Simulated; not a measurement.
**Abstraction of H: CHBrCl2 + GeH2(CC)Cl → CBrCl2 + C2H3ClGe**

Gas-phase species: CHBrCl2 (bromodichloromethane) `ClC(Cl)Br`, singlet; GeH2(CC)Cl, doublet; CBrCl2 `Cl[C](Cl)Br`, doublet; C2H3ClGe `C#[C][GeH2][Cl]`, singlet. A radical takes H: the energy is the difference in strength between two C–H bonds in different surroundings.

Shapes, held fixed at every level: PBE0-D4/def2-TZVP. Programs: an electronic-structure code. The zero-point and thermal change to 298 K, harmonic and unscaled (PBE0-D4/def2-TZVP), is -2.7 kJ/mol.

```json
{"level": "HF/def2-SVP", "kind": "Hartree–Fock", "ΔH(298 K) (kJ/mol)": "-123.3", "core time (sum over the molecules)": "–"}
{"level": "HF/def2-TZVPP", "kind": "Hartree–Fock", "ΔH(298 K) (kJ/mol)": "-128.6", "core time (sum over the molecules)": "–"}
{"level": "SPW92/def2-TZVPP", "kind": "LDA", "ΔH(298 K) (kJ/mol)": "-191.4", "core time (sum over the molecules)": "24 s"}
{"level": "PBE-D4/def2-TZVPP", "kind": "GGA", "ΔH(298 K) (kJ/mol)": "-178.8", "core time (sum over the molecules)": "43 s"}
{"level": "B3LYP-D4/def2-TZVPP", "kind": "global hybrid", "ΔH(298 K) (kJ/mol)": "-179.7", "core time (sum over the molecules)": "74 s"}
{"level": "wB97M-V/def2-TZVPP", "kind": "range-separated hybrid", "ΔH(298 K) (kJ/mol)": "-176.0", "core time (sum over the molecules)": "4.2 min"}
{"level": "wB97X-V/def2-TZVPP", "kind": "range-separated hybrid", "ΔH(298 K) (kJ/mol)": "-179.1", "core time (sum over the molecules)": "3.2 min"}
{"level": "B2PLYP/def2-TZVPP", "kind": "double hybrid", "ΔH(298 K) (kJ/mol)": "-177.1", "core time (sum over the molecules)": "1.8 min"}
```

B2PLYP/def2-TZVPP gives ΔH(298 K) = -177.1 kJ/mol; the levels span -191.4 to -123.3. The median of the levels is -178.0. No measured value is set beside it here. Spin contamination: GeH2(CC)Cl (⟨S²⟩ up to 1.16). Open shells run unrestricted. Relativity is left out for Br, Ge. Outer-core shells of Br, Ge are correlated, in sets that cover them unevenly. Core time is wall time times threads, on shared x86 and Arm servers, and rough.

Timing: 36 timed runs behind this (inputs of 4 to 7 atoms) needed 0.6 s to 3.8 min of wall time each (median 5.2 s), on 2 to 4 threads of Arm Neoverse V1 (where recorded). For example: PBE-D4/def2-TZVPP single point (4 runs), 1.1 to 6.5 s each; B3LYP-D4/def2-TZVPP single point (4 runs), 2 to 10 s each; wB97X-V/def2-TZVPP single point (4 runs), 3.3 to 33 s each; wB97M-V/def2-TZVPP single point (4 runs), 4.5 to 41 s each; PBE0-D4/def2-TZVP vibrational analysis (4 runs), 32 to 96 s each. Each time covers all that its run computed. Some hosts were shared with other jobs. The program was a development build.
